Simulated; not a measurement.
Coulomb parameter of the 5f shell of the americium ion Am3+ in the model configuration [Rn] 5f4.5 7p1.5, as a second difference U = [E(n + 0.5) + E(n - 0.5) - 2 E(n)] / (0.5)^2 with all orbitals relaxed. "Bare": the charge of the atom changes with n. "Screened": the 7p shell takes up the change at fixed total charge, which measures U(5f,5f) + U(7p,7p) - 2 U(5f,7p). Calculated with a radial shooting solver on a logarithmic mesh with Libxc functionals: scalar-relativistic Kohn-Sham, PBE, spin-unpolarised, spherical densities, finite nucleus; Fermi nuclear charge, rms radius 5.9048 fm.

| case | configuration | E - E(n) (eV) |
|---|---|---|
| start | [Rn] 5f4.5 7p1.5 | 0.000 |
| bare +0.5 | [Rn] 5f5 7p1.5 | -18.501 |
| bare -0.5 | [Rn] 5f4 7p1.5 | 22.306 |
| screened +0.5 | [Rn] 5f5 7p1 | -9.779 |
| screened -0.5 | [Rn] 5f4 7p2 | 11.218 |

U(bare) = 15.220 eV, U(screened by 7p) = 5.757 eV, against the Slater integral F0(5f,5f) = 21.147 eV with frozen orbitals.

Cost: 5 timed runs behind this took 0.26 to 0.28 s of wall time each (median 0.27 s), on one thread (processor not recorded).
